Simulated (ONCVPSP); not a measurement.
**Logarithmic derivatives: Pr (Z = 59), ONCV**

* Element: praseodymium (Pr)
* Generator: ONCVPSP 4.0.1
* Type: optimised norm-conserving Vanderbilt (ONCV)
* Functional: PBEsol
* Relativity: scalar-relativistic
* Frozen core: [Kr] 4d10
* Valence charge: 13
* Reference configuration: 4f3 5s2 5p6 6s1 (charge +1)
* Partial waves: 5s+6s: rc 2.55 bohr, ncon 3, nbas 7, qcut 5.9 1/bohr, 3 projectors, debl 1.7 Ha; 5p: rc 2.10 bohr, ncon 4, nbas 8, qcut 5.1 1/bohr, 1 projector; d scattering state at 0.07 Ha: rc 2.45 bohr, ncon 4, nbas 8, qcut 3.6 1/bohr, 1 projector; 4f: rc 1.55 bohr, ncon 5, nbas 9, qcut 9.3 1/bohr, 2 projectors, debl 2.7 Ha
* Local potential: polynomial inside 1.35 bohr (lpopt 5, dvloc0 0 Ha)
* Core correction: Teter function, fcfact 3, rcfact 2

In the d channel the program set the typed energies aside and used 0.050 Ha.

The phase is arctan(r·R′/R) of the radial function R(r), unwrapped; energies in Ha, scanned from -3 to 5 Ha. A pole is an energy at which the radial function vanishes at the test radius. The pseudo phase is shifted by a multiple of π to meet the all-electron one at the reference energy, and phase errors are pseudo minus all-electron; the curves can meet again beyond the range given. Levels narrower than the energy grid can be missing from the lists of poles.

```tsv
channel	radius (bohr)	reference energy (Ha)	poles, all-electron	poles, pseudo	unbroken range about the reference energy with phases within 0.05 rad	phase error 1 Ha above the reference energy (rad)
s	2.58	-0.30	-1.51, 2.35	-1.51, 2.35	the whole range	+0.000
p	2.13	-1.00	-0.18	-0.24, 1.36	below 0.1	-0.031
d	2.49	0.05	0.63, 4.95	0.61, 3.37	below 1.4	-0.015
f	1.57	-0.26	0.27	0.27	the whole range	+0.000
```

Note: no bound ghost flagged; GHOST(+) flagged for s at 48.6 eV.

Phases in the s channel:

```
E (Ha)  all-electron  pseudo
 -2.98         1.320   1.320
 -2.54         1.257   1.257
 -2.10         1.056   1.056
 -1.66        -1.331  -1.331
 -1.22        -1.742  -1.742
 -0.78        -1.910  -1.910
 -0.34        -2.205  -2.205
  0.10        -3.192  -3.192
  0.54        -4.189  -4.189
  0.98        -4.472  -4.472
  1.42        -4.590  -4.590
  1.86        -4.658  -4.658
  2.30        -4.708  -4.708
  2.74        -4.752  -4.752
  3.18        -4.799  -4.799
  3.62        -4.862  -4.862
  4.06        -4.978  -4.978
  4.50        -5.338  -5.340
  4.94        -6.903  -6.918
```

The ONCVPSP run behind this took 4.4 s of wall time on one thread (processor not recorded).
